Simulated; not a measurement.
A nudged elastic band was laid between two geometries of Cl3FH4HfSi (10 atoms, charge 0, multiplicity 1).

Theory: RKS PBE-D4/def2-SVP.

```
movable images  : 9
climbing image  : yes
spring          : 5.0 eV/Å²
optimiser       : quadratic models (default)
start path      : through a guess of the saddle point
force threshold : 0.05 eV/Å
iteration limit : 60
end points      : relaxed
```

First end point:

```xyz
10
Properties=species:S:1:pos:R:3
Hf 0.320 -0.050 0.017
F 0.785 0.263 1.840
Cl 2.383 0.034 -1.083
Cl -0.944 1.686 -0.963
Cl -0.493 -2.221 -0.400
Si -3.186 0.064 1.331
H -3.602 -0.345 -0.047
H -3.801 -0.831 2.365
H -3.504 1.504 1.597
H -1.686 -0.105 1.458
```

Last end point:

```xyz
10
Properties=species:S:1:pos:R:3
Hf -0.305 -0.098 -0.293
F -0.329 -0.961 1.848
Cl 1.507 1.213 0.440
Cl -1.066 1.022 -2.202
Cl -0.060 -2.326 -1.008
Si -2.708 0.443 0.964
H -3.976 -0.205 0.471
H -2.530 -0.248 2.361
H -3.011 1.861 1.378
H -1.251 -0.701 2.154
```

**Question.** What changes between the two ends?

**Answer.** Bonds broken: Si6–H10. Bonds formed: Hf1–Si6, F2–H10.

**Question.** Give the energies along the band, and the barrier.

**Answer.** The forces met the threshold. The highest image is number 7 of 0 to 10, 46.0 kcal/mol above the first end and 4.0 kcal/mol above the last; the last end lies 42.0 kcal/mol above the first. A vibrational analysis at the climbing image gives one clearly imaginary mode, 337i cm⁻¹: a first-order saddle point. The orbitals stay closed-shell, which can raise the energy where a bond breaks towards radicals; this wasn't checked here.

| image | path coordinate (Å) | energy (kcal/mol) | Si6–H10 (Å) | Hf1–Si6 (Å) | F2–H10 (Å) |
| --- | --- | --- | --- | --- | --- |
| 0 | 0.00 | 0.0 | 1.51 | 3.75 | 2.53 |
| 1 | 0.75 | 0.0 | 1.51 | 3.77 | 2.59 |
| 2 | 1.50 | 0.4 | 1.51 | 3.82 | 2.57 |
| 3 | 2.26 | 2.1 | 1.51 | 3.93 | 2.43 |
| 4 | 3.01 | 4.8 | 1.51 | 3.80 | 2.28 |
| 5 | 3.75 | 8.4 | 1.52 | 3.52 | 2.12 |
| 6 | 4.50 | 22.1 | 1.57 | 3.17 | 1.73 |
| 7 | 5.25 | 46.0 | 1.99 | 2.90 | 1.07 |
| 8 | 5.60 | 45.0 | 2.13 | 2.82 | 1.00 |
| 9 | 5.96 | 42.9 | 2.21 | 2.77 | 0.99 |
| 10 | 6.31 | 42.0 | 2.20 | 2.76 | 1.01 |

**Question.** What is the geometry of the highest image?

**Answer.** 
```xyz
10
Properties=species:S:1:pos:R:3
Hf -0.284 -0.166 -0.216
F -0.128 -1.014 1.840
Cl 1.655 1.100 0.162
Cl -1.396 1.074 -1.865
Cl -0.058 -2.287 -1.182
Si -2.737 0.369 1.240
H -3.790 -0.238 0.355
H -3.023 -0.119 2.649
H -2.859 1.867 1.269
H -1.111 -0.587 1.862
```

**Question.** What are the harmonic wavenumbers there?

**Answer.** 337i, 33, 83, 98, 106, 110, 118, 174, 213, 285, 291, 331, 369, 375, 385, 692, 775, 832, 878, 894, 1922, 2096, 2162, 2178 cm⁻¹.

Run time: 4 min on 4 threads of Intel(R) Xeon(R) 6975P-C (Granite Rapids), with other jobs on the host, peak memory 0.25 GiB.
